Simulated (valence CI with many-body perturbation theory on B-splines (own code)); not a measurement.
E1 transitions of Bk⁶⁵⁺

Method: configuration interaction combined with many-body perturbation theory (CI+MBPT): four valence electrons over a frozen Dirac-Fock core [Ar] 3d10, a basis of 11 s, 11 p, 9 d, 7 f, 5 g, 2 h, 1 i functions for each j, with the one-electron correlation potential Σ1, the two-electron term Σ2, the three-electron term Σ3, Breit, model QED; selected CI, second order for the rest (own B-spline code, finite nucleus).

No measured spectrum was set against this ion. As an estimate, large intervals hold to a few tenths of a per cent, small ones and those within an open d or f shell to about a per cent.

Lines 51 to 100 of 249 in falling wavelength, among levels below 1377.8 eV, chosen from the strongest by gf and those to the six lowest levels. Wavelengths and rates use the calculated energies. Electric multipoles are in the length gauge, E1 and E2 with the static RPA response of the core. Weak lines are less certain than strong ones. Lines between different terms over intervals too small for the method are left out, as are lines whose strength nearly cancels. The highest levels of a list are the least certain.

Levels are named by their leading jj configuration (3d3/2^4 stands for four electrons in 3d with j = 3/2), which in mixed levels can hold well under half, so a name can repeat and another be missing. Letters in brackets count levels of one name in rising energy.

```tsv
λ vac (nm)	Upper	Lower	A (s⁻¹)	log gf	Branch %
6.752	(4s 4p1/2^2 4p3/2) J=1	(4s^2 4p1/2 4p3/2) J=1	2.70e+10	-1.26	0.7
6.740	(4s 4p1/2 4p3/2 4d3/2) J=2 [d]	(4s^2 4p3/2 4d3/2) J=3	6.63e+10	-0.65	0.4
6.698	(4s^2 4p3/2^2) J=2	(4s^2 4p1/2 4d3/2) J=2	1.44e+08	-3.32	5.5
6.310	(4p1/2^2 4p3/2^2) J=2	(4s 4p1/2 4p3/2^2) J=2 [a]	3.49e+10	-0.98	0.6
5.700	(4s 4p1/2^2 4d3/2) J=1	(4s 4p1/2^2 4p3/2) J=1	5.16e+10	-1.12	37.2
5.653	(4s 4p1/2 4p3/2 4d3/2) J=2 [a]	(4s 4p1/2 4p3/2^2) J=3	4.12e+10	-1.01	3.4
5.547	(4s 4p1/2^2 4d3/2) J=2	(4s 4p1/2^2 4p3/2) J=1	8.61e+09	-1.70	6.2
5.511	(4s 4p1/2 4p3/2 4d3/2) J=2 [b]	(4s 4p1/2 4p3/2^2) J=2 [b]	4.52e+10	-0.99	0.9
5.378	(4s^2 4p1/2 4d3/2) J=2	(4s^2 4p1/2 4p3/2) J=2	4.44e+10	-1.02	93.6
5.240	(4s^2 4p1/2 4d3/2) J=2	(4s^2 4p1/2 4p3/2) J=1	3.05e+09	-2.20	6.4
5.208	(4s^2 4p3/2^2) J=2	(4s 4p1/2^2 4p3/2) J=1	5.23e+08	-2.97	19.9
5.199	(4s 4p1/2^2 4d3/2) J=1	(4s 4p1/2^2 4p3/2) J=2	1.53e+10	-1.73	11.1
5.072	(4s 4p1/2^2 4d3/2) J=2	(4s 4p1/2^2 4p3/2) J=2	5.77e+10	-0.95	41.6
4.930	(4s^2 4p3/2^2) J=0	(4s 4p1/2^2 4p3/2) J=1	9.27e+08	-3.47	52.3
4.797	(4s 4p1/2^2 4d5/2) J=3	(4s^2 4p1/2 4d3/2) J=2	1.66e+08	-3.40	0.0
4.787	(4s^2 4p3/2^2) J=2	(4s 4p1/2^2 4p3/2) J=2	1.09e+09	-2.73	41.6
4.785	(4s^2 4p1/2 4d3/2) J=1	(4s^2 4p1/2 4p3/2) J=2	1.45e+07	-4.83	0.0
4.763	(4s 4p1/2^2 4f5/2) J=3	(4s 4p1/2^2 4d5/2) J=3	2.52e+10	-1.22	3.0
4.675	(4s^2 4p1/2 4d3/2) J=1	(4s^2 4p1/2 4p3/2) J=1	3.36e+10	-1.48	0.2
4.585	(4s 4p1/2^2 4d5/2) J=2	(4s^2 4p1/2 4d3/2) J=2	1.87e+09	-2.53	0.2
4.425	(4s 4p1/2^2 4f7/2) J=3	(4s 4p1/2^2 4d5/2) J=2	4.12e+11	-0.07	76.1
4.379	(4s^2 4p1/2 4f7/2) J=3	(4s^2 4p1/2 4d5/2) J=3	4.08e+10	-1.09	7.6
4.372	(4s^2 4p1/2 4f7/2) J=4	(4s^2 4p1/2 4d5/2) J=3	4.14e+11	0.03	99.9
4.353	(4s^2 4p1/2 4f7/2) J=3	(4s^2 4p1/2 4d5/2) J=2	4.97e+11	0.00	92.2
4.326	(4s 4p1/2^2 4f7/2) J=4	(4s 4p1/2^2 4d5/2) J=3	3.83e+11	-0.02	80.2
4.244	(4s 4p1/2^2 4f7/2) J=3	(4s 4p1/2^2 4d5/2) J=3	3.61e+10	-1.17	6.7
4.035	(4s 4p1/2 4p3/2 4d5/2) J=1 [a]	(4s 4p1/2 4p3/2^2) J=1 [b]	1.66e+11	-0.92	11.7
3.965	(4s 4p1/2 4p3/2 4d5/2) J=2 [b]	(4s 4p1/2 4p3/2^2) J=2 [b]	2.95e+11	-0.46	11.2
3.946	(4s 4p1/2 4p3/2 4d5/2) J=2 [b]	(4s 4p1/2 4p3/2^2) J=1 [a]	9.60e+10	-0.95	3.7
3.869	(4s 4p1/2 4p3/2 4d5/2) J=1 [b]	(4s 4p1/2 4p3/2^2) J=1 [b]	2.02e+11	-0.87	6.3
3.841	(4s 4p1/2 4p3/2 4d5/2) J=1 [b]	(4s 4p1/2 4p3/2^2) J=2 [b]	1.62e+11	-0.97	5.1
3.839	(4s 4p1/2 4p3/2 4d5/2) J=1 [a]	(4s 4p1/2 4p3/2^2) J=0	3.16e+11	-0.68	22.4
3.834	(4s 4p1/2^2 4d5/2) J=2	(4s 4p1/2^2 4p3/2) J=1	7.72e+11	-0.07	75.9
3.832	(4s 4p1/2 4p3/2 4d5/2) J=3 [a]	(4s 4p1/2 4p3/2^2) J=3	1.05e+11	-0.79	6.9
3.803	(4s^2 4p3/2 4d5/2) J=2	(4s^2 4p3/2^2) J=2	6.90e+11	-0.13	97.2
3.775	(4s^2 4p1/2 4d5/2) J=2	(4s^2 4p1/2 4p3/2) J=2	1.41e+11	-0.82	12.0
3.766	(4s 4p1/2 4p3/2 4d5/2) J=2 [a]	(4s 4p1/2 4p3/2^2) J=2 [a]	6.74e+11	-0.14	41.1
3.766	(4s 4p1/2 4p3/2 4d5/2) J=1 [c]	(4s 4p1/2 4p3/2^2) J=1 [b]	1.70e+11	-0.96	4.8
3.764	(4s 4p1/2 4p3/2 4d5/2) J=0	(4s 4p1/2 4p3/2^2) J=1 [b]	7.97e+11	-0.77	18.1
3.759	(4s 4p1/2 4p3/2 4d5/2) J=3 [b]	(4s 4p1/2 4p3/2^2) J=3	6.23e+11	-0.03	29.2
3.756	(4s^2 4p1/2 4d5/2) J=3	(4s^2 4p1/2 4p3/2) J=2	9.09e+11	0.13	100.0
3.744	(4s 4p1/2 4p3/2 4d5/2) J=2 [c]	(4s 4p1/2 4p3/2^2) J=1 [b]	1.67e+11	-0.76	3.0
3.735	(4s^2 4p1/2 4f5/2) J=2	(4s^2 4p1/2 4d3/2) J=1	5.12e+11	-0.27	70.6
3.730	(4s 4p1/2^2 4d5/2) J=3	(4s 4p1/2^2 4p3/2) J=2	8.70e+11	0.10	92.2
3.723	(4s 4p1/2 4p3/2 4d5/2) J=1 [c]	(4s 4p1/2 4p3/2^2) J=1 [a]	9.80e+11	-0.21	27.8
3.721	(4s 4p1/2 4p3/2 4d5/2) J=0	(4s 4p1/2 4p3/2^2) J=1 [a]	3.95e+11	-1.09	9.0
3.718	(4s 4p1/2 4p3/2 4d5/2) J=2 [c]	(4s 4p1/2 4p3/2^2) J=2 [b]	2.02e+11	-0.68	3.6
3.717	(4s 4p1/2 4p3/2 4d5/2) J=4 [b]	(4s 4p1/2 4p3/2^2) J=3	6.22e+11	0.06	43.7
3.709	(4s 4p1/2 4p3/2 4d5/2) J=2 [b]	(4s 4p1/2 4p3/2^2) J=3	2.15e+11	-0.65	8.2
3.706	(4s^2 4p3/2 4d5/2) J=1	(4s^2 4p3/2^2) J=0	1.16e+12	-0.15	83.9
```

Time and hardware: the run behind this needed 2.9 min on one thread of Arm Neoverse V2. The host was shared with other jobs.
